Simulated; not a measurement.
At2+, 83 electrons, occupied as [Xe] 4f14 5d9 6s2 6p3 6d1 (not the ground configuration). All-electron calculation, scalar-relativistic Kohn-Sham, AM05, spin-polarised, spherical densities, finite nucleus; open shells are filled with parallel spins first (spin-orbit coupling, left out, can overturn this in heavy ions); Fermi nuclear charge, rms radius 5.5391 fm. Program: a radial shooting solver on a logarithmic mesh with Libxc functionals.

Local quantities along the radius. ELF = 1/(1 + alpha^2) is the electron localisation function; alpha = (tau - tau_W)/tau_unif compares the Pauli kinetic energy density with that of the uniform gas (summed over spins). tau is taken from the large components.

r (bohr)	ELF	alpha
0.0008106	1.000	0.02080
0.001107	0.999	0.02286
0.001525	0.999	0.02618
0.002083	0.999	0.03137
0.002869	0.998	0.04028
0.003951	0.997	0.05630
0.005398	0.993	0.08667
0.007433	0.977	0.1542
0.01016	0.911	0.3126
0.01398	0.667	0.7062
0.01911	0.372	1.300
0.02631	0.391	1.247
0.03623	0.657	0.7227
0.0495	0.733	0.6034
0.06817	0.477	1.048
0.09313	0.383	1.268
0.1282	0.681	0.6840
0.1766	0.562	0.8829
0.2413	0.311	1.489
0.3323	0.687	0.6746
0.4539	0.599	0.8177
0.6251	0.323	1.448
0.8609	0.635	0.7580
1.176	0.514	0.9723
1.62	0.384	1.266
2.213	0.635	0.7589
3.047	0.440	1.129
4.163	0.095	3.091
5.733	0.011	9.435
7.895	0.000	49.64

On this mesh the ELF has minima near r = 0.022, 0.080, 0.24, 0.63, 1.6 bohr, which separate the shells, and maxima near 0.050 (0.73), 0.15 (0.70), 0.39 (0.71), 1.0 (0.64), 2.2 (0.63).

Time and hardware: the run behind this needed 0.37 s of wall time on one thread (processor not recorded).
